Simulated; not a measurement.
Species: Th87+. Configuration: [He] 2s1.

All-electron calculation, scalar-relativistic Kohn-Sham, PBEsol, spin-polarised, spherical densities, finite nucleus; open shells are filled with parallel spins first (spin-orbit coupling, left out, can overturn this in heavy ions); Fermi nuclear charge, rms radius 5.7848 fm. Program: a radial shooting solver on a logarithmic mesh with Libxc functionals.

Energy parts (eV):
total: -280245.64
kinetic: 366613.61
electron-nucleus: -649961.06
Hartree: 5167.70
exchange-correlation: -2065.90

Orbitals (lengths in bohr, moments of r in powers of bohr; r(90%) holds 90 % of the orbital's charge):
orbital  occ.  eigenvalue (eV)       <r^4>  r(90%)
1s up       1        -122335.9   2.157e-07  0.0259
1s down     1        -122300.2   2.154e-07  0.0259
2s up       1        -31033.73  0.00002542  0.0885
2p up       0        -27899.04  0.00002108  0.0845
3s up       0        -13218.85   0.0006164   0.195

The highest occupied level is 2s up at -31034 eV. The electron density at the nucleus is 5.193e+06 e/bohr^3 (large components only). For comparison, the ionisation energy in NIST's Atomic Spectra Database is 31123 eV (theoretical). In exact Kohn-Sham theory the highest level is minus the ionisation energy, but local and semilocal functionals leave it too shallow, through self-interaction and a potential that decays too fast; potentials with the right tail come closer. The spin density at the nucleus is 394298 e/bohr^3 (1s 706, 2s 393593). The density falls to 0.001 e/bohr^3 at r = 0.22 bohr. Spin moment in Bohr magnetons: 1. Summed over all electrons, <r^2> = 0.004401 bohr^2, which gives a Langevin (diamagnetic) susceptibility term of -0.00349 x 10^-6 cm^3/mol.

Timing: the run behind this took 0.05 s of wall time on one thread (processor not recorded).
